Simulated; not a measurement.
At+, configuration [Hg] 6p4.

Method: scalar-relativistic Kohn-Sham, r2SCAN, spin-polarised, spherical densities, finite nucleus; open shells are filled with parallel spins first (spin-orbit coupling, left out, can overturn this in heavy ions); meta-GGA in the generalised Kohn-Sham scheme; Fermi nuclear charge, rms radius 5.5391 fm; computed with a radial shooting solver on a logarithmic mesh with Libxc functionals.

Energy parts (hartree):
| part | energy |
|---|---|
| total | -22862.3008 |
| kinetic | 26102.3768 |
| electron-nucleus | -57243.9612 |
| Hartree | 8690.7143 |
| exchange-correlation | -411.4308 |

Orbitals (lengths in bohr, moments of r in powers of bohr; r(90%) holds 90 % of the orbital's charge):
| orbital | occ. | eigenvalue (hartree) | r(90%) | <r> |
|---|---|---|---|---|
| 1s up | 1 | -3527.239 | 0.0281 | 0.01529 |
| 1s down | 1 | -3527.236 | 0.0281 | 0.01529 |
| 2s up | 1 | -640.9263 | 0.100 | 0.06430 |
| 2s down | 1 | -640.9261 | 0.100 | 0.06430 |
| 2p up | 3 | -545.2229 | 0.0961 | 0.05883 |
| 2p down | 3 | -545.2217 | 0.0961 | 0.05883 |
| 3s up | 1 | -157.1015 | 0.243 | 0.1658 |
| 3s down | 1 | -157.1008 | 0.243 | 0.1658 |
| 3p up | 3 | -129.8388 | 0.252 | 0.1684 |
| 3p down | 3 | -129.8377 | 0.252 | 0.1684 |
| 3d up | 5 | -103.2048 | 0.237 | 0.1529 |
| 3d down | 5 | -103.2038 | 0.237 | 0.1529 |
| 4s up | 1 | -37.53590 | 0.520 | 0.3632 |
| 4s down | 1 | -37.53386 | 0.520 | 0.3632 |
| 4p up | 3 | -28.57116 | 0.561 | 0.3880 |
| 4p down | 3 | -28.56911 | 0.561 | 0.3880 |
| 4d up | 5 | -18.52581 | 0.603 | 0.4062 |
| 4d down | 5 | -18.52345 | 0.603 | 0.4062 |
| 4f up | 7 | -7.55670 | 0.657 | 0.4179 |
| 4f down | 7 | -7.55399 | 0.657 | 0.4178 |
| 5s up | 1 | -7.30792 | 1.12 | 0.7909 |
| 5s down | 1 | -7.30170 | 1.12 | 0.7913 |
| 5p up | 3 | -4.72578 | 1.28 | 0.8961 |
| 5p down | 3 | -4.72188 | 1.28 | 0.8961 |
| 5d up | 5 | -1.82483 | 1.67 | 1.124 |
| 5d down | 5 | -1.81654 | 1.66 | 1.117 |
| 6s up | 1 | -1.07196 | 2.80 | 1.943 |
| 6s down | 1 | -1.00914 | 2.78 | 1.922 |
| 6p up | 3 | -0.56941 | 3.58 | 2.452 |
| 6p down | 1 | -0.49970 | 3.65 | 2.480 |

The highest occupied level is 6p down at -13.598 eV. Spin moment in Bohr magnetons: 2. The spin density at the nucleus is -19.07 e/bohr^3 (1s -1.49, 2s 0.69, 3s 0.96, 4s 0.89, 5s 4.10, 6s -24.23). Summed over all electrons, <r^2> = 63.68 bohr^2, which gives a Langevin (diamagnetic) susceptibility term of -50.4 x 10^-6 cm^3/mol.

Run time: the calculation behind this took 0.26 s on one thread (processor not recorded).
